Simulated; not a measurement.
Results at the PBE0-D4/def2-TZVP geometry: zero-point energy (PBE0-D4/def2-TZVP) 141.6 kJ/mol; HOMO energy (PBE0/def2-TZVPP) -7.62 eV; LUMO energy (ωB97M-V/def2-TZVPP) 1.51 eV.

Each molecule was computed in one conformer, which needn't be the lowest.

Q: Which molecule gave them?
A. `P[O][SbH2]`
B. `C#C[SiH2]P`
C. `BBBr`
D. `SB1N=CO1`

A: B. The others give `BBBr`: 85.3, -7.93, -0.12; `P[O][SbH2]`: 92.3, -6.84, 0.24; `SB1N=CO1`: 99.1, -8.37, 0.50.

Wall-clock times of runs on species here: PBE0-D4/def2-TZVP vibrational analysis (4 runs), 55 s to 2.7 min each. They ran on 2 threads of AMD EPYC 7B13 or Arm Neoverse V1. Shared hosts; development build.
